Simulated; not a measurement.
Isolated molecules relaxed with PBE0-D4/def2-TZVP; ΔE leaves out vibrations. CCSD(T)/CBS is the MP2 limit (def2-TZVPP, def2-QZVPP) plus CCSD(T) − MP2 in def2-TZVPP, frozen cores. DFT in def2-TZVPP. def2 core potentials past Kr. For Sb outer-core shells are correlated without core-valence functions, which leaves a few kJ/mol of doubt a bond. One conformer a species, not always the lowest.

Consider the redistribution: `C[SiH2]S[SiH2]Cl` + `CB[CH2][SbH2]` → `CBC[SiH2]C` + `Cl[SiH2][S][SbH2]`.

Task: Is it downhill or uphill in electronic energy at CCSD(T)/CBS, and by how much? (Estimate.)

Result: Computed: Uphill: ΔE = +9.7 kJ/mol.

Task: What do these levels give: B2PLYP, PBE, r2SCAN, SCS-MP2/def2-TZVPP, HF/CBS(def2), CCSD/CBS(def2)? (Best estimate.)

Result: the program gave: B2PLYP 5.3, PBE 4.8, r2SCAN 6.2, SCS-MP2/def2-TZVPP 11.7, HF/CBS(def2) -5.1, CCSD/CBS(def2) 7.2 kJ/mol.

Largest T1 diagnostic among the species: 0.013.

In def2-TZVPP, CCSD(T) changes the Hartree–Fock value by +17.2 kJ/mol (the triples alone add +2.5 kJ/mol) and MP2 changes it by +20.2 kJ/mol.

Wall times of runs on species here (8 to 16 atoms): PBE0-D4/def2-TZVPP single point (4 runs), 2.3 to 6.5 s each; CCSD(T)/def2-TZVPP single point (4 runs), 1.9 to 11 min each. They ran on 4 threads of various AMD EPYC, Arm Neoverse and Intel Xeon processors. The hosts were shared, and the program was a development build.
